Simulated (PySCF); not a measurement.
Match the calculated data to a structure.

All candidates are C9H9N.

| technique | computed result |
| --- | --- |
| NMR, other nuclei | isotropic shieldings of nuclei other than C and H, by class: 119 (1 N) ppm [GIAO PBE0/pcSseg-1] |
| Dipole | 1.93 D [PBE0/pcSseg-1] |
| Rotational structure | rotational constants A, B, C: 3.506, 1.051, 0.813 GHz [GFN2-xTB] |
| 1H NMR | chemical shifts (computed TMS as zero) by class: 7.82 (1 H), 7.52 (1 H), 7.45 (1 H), 7.36 (1 H), 7.10 (1 H), 6.73 (1 H), 2.62 (3 H) ppm [GIAO PBE0/pcSseg-1] |
| 13C NMR | chemical shifts (computed TMS as zero) by class: 137.5 (1 C), 133.9 (1 C), 133.2 (1 C), 128.2 (1 C), 126.8 (1 C), 125.5 (1 C), 114.2 (1 C), 107.4 (1 C), 24.5 (1 C) ppm [GIAO PBE0/pcSseg-1] |

Electronic properties: PySCF, gas phase, density fitting. Levels stand in brackets. Isolated species at its GFN2-xTB geometry, gas phase. NMR values are class means; diastereotopic atoms form classes of their own.

Question: Which candidate is it?
A. `C=C/C=C/c1ccccn1`
B. `C=C/C=C\c1ccncc1`
C. `[H]/N=C/C=C1C=CC=CC=C1`
D. `NCC#Cc1ccccc1`
E. `Cc1ccc2[nH]ccc2c1`

Answer: E. It is `Cc1ccc2[nH]ccc2c1`. Numbering: `[CH3:1][c:2]1[cH:3][cH:4][c:5]2[nH:6][cH:7][cH:8][c:9]2[cH:10]1`. Its formula, C9H9N, gives 6 degrees of unsaturation: 2 rings and 4 π bonds in the structure found (Kekulé form). 9 carbons fall into 9 classes; from least to most shielded: ring-fusion aromatic carbon [C5] (137.5 ppm), substituted aromatic carbon [C2] (133.9 ppm), ring-fusion aromatic carbon [C9] (133.2 ppm), aromatic CH carbon [C3] (128.2 ppm), aromatic CH next to a ring nitrogen [C7] (126.8 ppm), aromatic CH carbon [C10] (125.5 ppm), aromatic CH carbon [C4] (114.2 ppm), aromatic CH carbon [C8] (107.4 ppm), benzylic-type carbon [C1] (24.5 ppm). Hydrogen classes from least to most shielded: 1 H on an aromatic CH carbon, C10 (7.82 ppm), 1 H on a pyrrole-type nitrogen, N6 (7.52 ppm), 1 H on an aromatic CH carbon, C4 (7.45 ppm), 1 H on an aromatic CH carbon, C3 (7.36 ppm), 1 H on an aromatic CH next to a ring nitrogen, C7 (7.10 ppm), 1 H on an aromatic CH carbon, C8 (6.73 ppm), 3 H on a benzylic-type carbon, C1 (2.62 ppm, a mean of values up to 0.6 ppm apart in this geometry). The other shieldings belong to: 119 ppm, pyrrole-type nitrogen [N6]. By its constants the optimised geometry is an asymmetric top.

The others, at the same levels:
- `NCC#Cc1ccccc1` fails: it has 7 carbon classes against 9; its computed 13C shifts are 138.0 (2 C), 133.7 (2 C), 132.8 (1 C), 128.3 (1 C), 101.8 (1 C), 91.2 (1 C), 36.6 (1 C) ppm, 1H shifts are 7.72 (2 H), 7.59 (2 H), 7.52 (1 H), 3.83 (2 H), 0.98 (2 H) ppm and rotational constant A is 4.537 GHz (against 3.506 GHz).
- `C=C/C=C\c1ccncc1` fails: it has 7 carbon classes against 9; its computed 13C shifts are 156.0 (2 C), 150.4 (1 C), 142.2 (1 C), 141.3 (1 C), 137.5 (1 C), 129.5 (1 C), 128.6 (2 C) ppm, 1H shifts are 9.00 (2 H), 7.26 (2 H), 7.25 (1 H), 6.83 (1 H), 6.65 (1 H), 5.82 (1 H), 5.72 (1 H) ppm and rotational constant A is 3.341 GHz (against 3.506 GHz).
- `C=C/C=C/c1ccccn1` fails: its computed 13C shifts are 160.8 (1 C), 155.6 (1 C), 145.3 (1 C), 144.3 (1 C), 142.5 (1 C), 138.4 (1 C), 129.1 (1 C), 128.7 (1 C), 126.1 (1 C) ppm, 1H shifts are 8.91 (1 H), 8.37 (1 H), 7.86 (1 H), 7.19 (1 H), 7.16 (1 H), 6.85 (1 H), 6.61 (1 H), 5.89 (1 H), 5.71 (1 H) ppm and rotational constant A is 4.825 GHz (against 3.506 GHz).
- `[H]/N=C/C=C1C=CC=CC=C1` fails: its computed 13C shifts are 169.7 (1 C), 156.0 (1 C), 151.4 (1 C), 150.8 (1 C), 143.6 (1 C), 141.0 (1 C), 140.2 (1 C), 138.1 (1 C), 117.8 (1 C) ppm, 1H shifts are 10.56 (1 H), 10.56 (1 H), 8.67 (1 H), 6.60 (1 H), 6.38 (1 H), 6.38 (1 H), 6.28 (1 H), 6.27 (1 H), 5.44 (1 H) ppm and rotational constant A is 3.042 GHz (against 3.506 GHz).

Each candidate is one conformer, not necessarily the lowest. Dipoles, sizes and rotational constants follow the conformer. The torsions of the flexible species, by atom-mapped SMILES:
- `[NH2:1][CH2:2][C:3]#[C:4][c:5]1[cH:6][cH:7][cH:8][cH:9][cH:10]1`: H–N1–C2–C3 59°, H–N1–C2–C3 -60°
- `[CH2:1]=[CH:2]/[CH:3]=[CH:4]\[c:5]1[cH:6][cH:7][n:8][cH:9][cH:10]1`: C1–C2–C3–C4 173°, C3–C4–C5–C6 -41°
- `[CH2:1]=[CH:2]/[CH:3]=[CH:4]/[c:5]1[cH:6][cH:7][cH:8][cH:9][n:10]1`: C1–C2–C3–C4 180°, C3–C4–C5–C6 180°
- `[H]/[N:1]=[CH:2]/[CH:3]=[C:4]1[CH:5]=[CH:6][CH:7]=[CH:8][CH:9]=[CH:10]1`: N1–C2–C3–C4 1°

Time and hardware: 5 timed runs behind this (PBE0/pcSseg-1 NMR shielding; inputs of 19 atoms) took 29 to 54 s of wall time each (median 46 s), on one thread (processor not recorded).
